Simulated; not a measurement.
The same molecule with X = C, Si, Ge. PBE0-D4/def2-TZVP geometries, multiplicity 1. Each molecule was computed in one conformer, which needn't be the lowest.

Scalar relativity is left out up to krypton.

| X | molecule | mean X–F bond length / Å | mean X–H bond length / Å | mean X–O bond length / Å | LUMO energy (ωB97M-V/def2-TZVPP) / eV | HOMO energy (PBE/def2-TZVPP) / eV | HOMO energy (ωB97M-V/def2-TZVPP) / eV |
| --- | --- | --- | --- | --- | --- | --- | --- |
| C | `OC(O)F` | 1.359 | 1.095 | 1.374 | 2.33 | -7.24 | -11.55 |
| Si | `O[SiH](O)F` | 1.595 | 1.469 | 1.624 | 2.15 | -7.95 | -12.02 |

Task: Give the row for X = Ge, `[OH][GeH]([OH])[F]`. (Estimate.)

Result: The calculation gave: 
```tsv
X	molecule	mean X–F bond length / Å	mean X–H bond length / Å	mean X–O bond length / Å	LUMO energy (ωB97M-V/def2-TZVPP) / eV	HOMO energy (PBE/def2-TZVPP) / eV	HOMO energy (ωB97M-V/def2-TZVPP) / eV
Ge	`[OH][GeH]([OH])[F]`	1.736	1.522	1.753	1.80	-7.66	-11.84
```

From C to Ge the mean X–F bond length rises at each step, by 0.377 Å in all; the mean X–H bond length rises at each step, by 0.427 Å in all; the mean X–O bond length rises at each step, by 0.379 Å in all; the LUMO energy (ωB97M-V/def2-TZVPP) falls at each step, by 0.53 eV in all; the HOMO energy (PBE/def2-TZVPP) isn't monotonic: highest at C, lowest at Si; the HOMO energy (ωB97M-V/def2-TZVPP) isn't monotonic: highest at C, lowest at Si. Bonds lengthen as the atom grows down the group.

Positive LUMOs are unbound, so they and the gaps depend on the basis.

Wall times of runs on species here (7 atoms): PBE0-D4/def2-TZVPP single point (3 runs), 1.7 to 2.1 s each; B97M-V/def2-TZVPP single point (3 runs), 4.4 to 7 s each; wB97M-V/def2-TZVPP single point (3 runs), 5.5 s to 2.9 min each; PBE0-D4/def2-TZVP relaxation (3 runs), 15 to 22 s each; PBE0-D4/def2-TZVP vibrational analysis (3 runs), 54 to 80 s each. They ran on 2 threads of Arm Neoverse V1 (where recorded). Some hosts were shared with other jobs. The program was a development build.
